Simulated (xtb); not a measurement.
xtb input (GFN2-xTB):

```bash
xtb mol.xyz --gfn 2 --sp --chrg 1 --uhf 0
```
mol.xyz:
```
3

Ga     0.00000000     0.00000000     0.00000000
Br     0.00000000     0.00000000     2.18365261
Br    -0.00000000    -0.00000000    -2.18365261
```

Output:

```
           -------------------------------------------------
          |                Calculation Setup                |
           -------------------------------------------------

           -------------------------------------------------
          |                 G F N 2 - x T B                 |
           -------------------------------------------------

        Reference                      10.1021/acs.jctc.8b01176
      * Hamiltonian:
        H0-scaling (s, p, d)           1.850000    2.230000    2.230000
        zeta-weighting                 0.500000
      * Dispersion:
        s8                             2.700000
        a1                             0.520000
        a2                             5.000000
        s9                             5.000000
      * Repulsion:
        kExp                           1.500000    1.000000
        rExp                           1.000000
      * Coulomb:
        alpha                          2.000000
        third order                    shell-resolved
        anisotropic                    true
        a3                             3.000000
        a5                             4.000000
        cn-shift                       1.200000
        cn-exp                         4.000000
        max-rad                        5.000000

          ...................................................
          :                      SETUP                      :
          :.................................................:
          :  # basis functions                  30          :
          :  # atomic orbitals                  27          :
          :  # shells                            9          :
          :  # electrons                        16          :
          :  max. iterations                   250          :
          :  Hamiltonian                  GFN2-xTB          :
          :  restarted?                      false          :
          :  GBSA solvation                  false          :
          :  PC potential                    false          :
          :  electronic temp.          300.0000000     K    :
          :  accuracy                    1.0000000          :
          :  -> integral cutoff          0.2500000E+02      :
          :  -> integral neglect         0.1000000E-07      :
          :  -> SCF convergence          0.1000000E-05 Eh   :
          :  -> wf. convergence          0.1000000E-03 e    :
          :  Broyden damping             0.4000000          :
          :  net charge                          1          :
          :  unpaired electrons                  0          :
          ...................................................

 iter      E             dE          RMSdq      gap      omega  full diag
   1     -8.9544980 -0.895450E+01  0.382E+01    3.62       0.0  T
   2     -8.9830998 -0.286018E-01  0.303E+01    3.08       1.0  T
   3     -8.9079892  0.751106E-01  0.190E+01    3.58       1.0  T
   4     -8.9879152 -0.799259E-01  0.381E+00    3.03       1.0  T
   5     -8.9874609  0.454268E-03  0.107E+00    3.12       1.0  T
   6     -8.9878377 -0.376782E-03  0.138E+00    3.01       1.0  T
   7     -8.9884161 -0.578390E-03  0.348E-01    3.05       1.0  T
   8     -8.9884169 -0.820514E-06  0.882E-02    3.05       1.0  T
   9     -8.9884183 -0.144807E-05  0.644E-02    3.04       1.0  T
  10     -8.9884189 -0.545146E-06  0.163E-03    3.04      35.5  T
  11     -8.9884189 -0.177748E-08  0.356E-03    3.04      16.2  T
  12     -8.9884189 -0.981082E-09  0.837E-05    3.04     689.7  T
  13     -8.9884189 -0.305889E-11  0.117E-05    3.04    4925.2  T

   *** convergence criteria satisfied after 13 iterations ***

         #    Occupation            Energy/Eh            Energy/eV
      -------------------------------------------------------------
         1        2.0000           -1.0692107             -29.0947
         2        2.0000           -1.0641649             -28.9574
         3        2.0000           -0.8360731             -22.7507
         4        2.0000           -0.7142019             -19.4344
         5        2.0000           -0.6957073             -18.9312
         6        2.0000           -0.6957073             -18.9312
         7        2.0000           -0.6905911             -18.7919
         8        2.0000           -0.6905911             -18.7919 (HOMO)
         9                         -0.5788045             -15.7501 (LUMO)
        10                         -0.3975128             -10.8169
        11                         -0.3975128             -10.8169
        12                         -0.3067749              -8.3478
        13                         -0.3067749              -8.3478
       ...                                ...                  ...
        27                          3.3015427              89.8396
      -------------------------------------------------------------
                  HL-Gap            0.1117866 Eh            3.0419 eV
             Fermi-level           -0.6346978 Eh          -17.2710 eV

 SCC (total)                   0 d,  0 h,  0 min,  0.009 sec
 SCC setup                      ...        0 min,  0.000 sec (  3.184%)
 Dispersion                     ...        0 min,  0.000 sec (  0.704%)
 classical contributions        ...        0 min,  0.000 sec (  0.631%)
 integral evaluation            ...        0 min,  0.002 sec ( 22.884%)
 iterations                     ...        0 min,  0.004 sec ( 51.249%)
 molecular gradient             ...        0 min,  0.002 sec ( 18.848%)
 printout                       ...        0 min,  0.000 sec (  2.060%)

         :::::::::::::::::::::::::::::::::::::::::::::::::::::
         ::                     SUMMARY                     ::
         :::::::::::::::::::::::::::::::::::::::::::::::::::::
         :: total energy              -8.968313625715 Eh    ::
         :: gradient norm              0.040880610924 Eh/a0 ::
         :: HOMO-LUMO gap              3.041867437542 eV    ::
         ::.................................................::
         :: SCC energy                -8.988418976169 Eh    ::
         :: -> isotropic ES            0.138450601983 Eh    ::
         :: -> anisotropic ES          0.003717245404 Eh    ::
         :: -> anisotropic XC         -0.006955543404 Eh    ::
         :: -> dispersion             -0.002066343293 Eh    ::
         :: repulsion energy           0.020105350454 Eh    ::
         :: add. restraining           0.000000000000 Eh    ::
         :: total charge               1.000000000000 e     ::
         :::::::::::::::::::::::::::::::::::::::::::::::::::::

           -------------------------------------------------
          |                Property Printout                |
           -------------------------------------------------

    * Orbital Energies and Occupations

         #    Occupation            Energy/Eh            Energy/eV
      -------------------------------------------------------------
         1        2.0000           -1.0692107             -29.0947
         2        2.0000           -1.0641649             -28.9574
         3        2.0000           -0.8360731             -22.7507
         4        2.0000           -0.7142019             -19.4344
         5        2.0000           -0.6957073             -18.9312
         6        2.0000           -0.6957073             -18.9312
         7        2.0000           -0.6905911             -18.7919
         8        2.0000           -0.6905911             -18.7919 (HOMO)
         9                         -0.5788045             -15.7501 (LUMO)
        10                         -0.3975128             -10.8169
        11                         -0.3975128             -10.8169
        12                         -0.3067749              -8.3478
Note: The following floating-point exceptions are signalling: IEEE_DENORMAL
normal termination of xtb
        13                         -0.3067749              -8.3478
        14                         -0.2431281              -6.6159
        15                         -0.2332965              -6.3483
        16                         -0.2332965              -6.3483
        17                         -0.2109716              -5.7408
        18                         -0.2109716              -5.7408
        19                         -0.2006050              -5.4587
       ...                                ...                  ...
        27                          3.3015427              89.8396
      -------------------------------------------------------------
                  HL-Gap            0.1117866 Eh            3.0419 eV
             Fermi-level           -0.6346978 Eh          -17.2710 eV

     #   Z          covCN         q      C6AA      α(0)
     1  31 Ga       1.640     0.452   210.762    32.780
     2  35 Br       0.820     0.274   177.360    21.472
     3  35 Br       0.820     0.274   177.360    21.472

 Mol. C6AA /au·bohr⁶  :       1662.528083
 Mol. C8AA /au·bohr⁸  :     131135.739421
 Mol. α(0) /au        :         75.723755

Wiberg/Mayer (AO) data.
largest (>0.10) Wiberg bond orders for each atom

 ---------------------------------------------------------------------------
     #   Z sym  total        # sym  WBO       # sym  WBO       # sym  WBO
 ---------------------------------------------------------------------------
     1  31 Ga   2.824 --     3 Br   1.412     2 Br   1.412
     2  35 Br   1.801 --     1 Ga   1.412     3 Br   0.389
     3  35 Br   1.801 --     1 Ga   1.412     2 Br   0.389
 ---------------------------------------------------------------------------

Topologies differ in total number of bonds
Writing topology from bond orders to xtbtopo.mol

molecular dipole:
                 x           y           z       tot (Debye)
 q only:        0.000       0.000      -0.000
   full:        0.000      -0.000      -0.000       0.000
molecular quadrupole (traceless):
                xx          xy          yy          xz          yz          zz
 q only:       -4.665       0.000      -4.665       0.000       0.000       9.330
  q+dip:        0.454       0.000       0.454       0.000      -0.000      -0.909
   full:        3.113      -0.000       3.113       0.000      -0.000      -6.225

           -------------------------------------------------
          | TOTAL ENERGY               -8.968313625715 Eh   |
          | GRADIENT NORM               0.040880610924 Eh/α |
          | HOMO-LUMO GAP               3.041867437542 eV   |
           -------------------------------------------------

------------------------------------------------------------------------
------------------------------------------------------------------------
 total:
 SCF:
```
